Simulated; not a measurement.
Start from `C[NH][GeH2][F]` and change one atom or group to get `C=C[NH][GeH2][F]`.

PBE0-D4/def2-TZVP geometries, multiplicity 1. Each molecule was computed in one conformer, which needn't be the lowest.

Scalar relativity is left out up to krypton.

| property | `C[NH][GeH2][F]` |
| --- | --- |
| LUMO energy (PBE0/def2-TZVPP) / eV | 0.68 |
| HOMO–LUMO gap (ωB97M-V/def2-TZVPP) / eV | 11.81 |
| HOMO energy (B3LYP/def2-TZVPP) / eV | -6.97 |
| LUMO energy (ωB97M-V/def2-TZVPP) / eV | 2.25 |
| HOMO energy (PBE0/def2-TZVPP) / eV | -7.20 |
| HOMO–LUMO gap (B3LYP/def2-TZVPP) / eV | 7.34 |

(1) What does the change do to each property? (Best estimate.)

Answers

(1) Computed: 
| property | `C=C[NH][GeH2][F]` | shift |
| --- | --- | --- |
| LUMO energy (PBE0/def2-TZVPP) / eV | 0.31 | -0.37 |
| HOMO–LUMO gap (ωB97M-V/def2-TZVPP) / eV | 10.70 | -1.11 |
| HOMO energy (B3LYP/def2-TZVPP) / eV | -6.12 | 0.85 |
| LUMO energy (ωB97M-V/def2-TZVPP) / eV | 2.18 | -0.07 |
| HOMO energy (PBE0/def2-TZVPP) / eV | -6.33 | 0.87 |
| HOMO–LUMO gap (B3LYP/def2-TZVPP) / eV | 6.17 | -1.17 |

With PBE0 the HOMO rises by 0.87 eV and the LUMO falls by 0.37 eV, so the gap narrows by about 1.24 eV. PBE moves the HOMO by 0.56 eV and ωB97M-V by 1.03 eV.

B3LYP here is the variant with VWN-RPA as its local correlation; programs differ in this.

Positive LUMOs are unbound, so they and the gaps depend on the basis.

Wall times of runs on species here (10 to 11 atoms): PBE0-D4/def2-TZVPP single point (2 runs), 2.4 to 3.7 s each; B97M-V/def2-TZVPP single point, 7.5 s; wB97M-V/def2-TZVPP single point (2 runs), 9.5 to 13 s each; PBE0-D4/def2-TZVP relaxation (2 runs), 20 to 32 s each; PBE0-D4/def2-TZVP vibrational analysis, 1.9 min. They ran on 4 threads of Arm Neoverse V1. The hosts were shared with other jobs. The program was a development build.
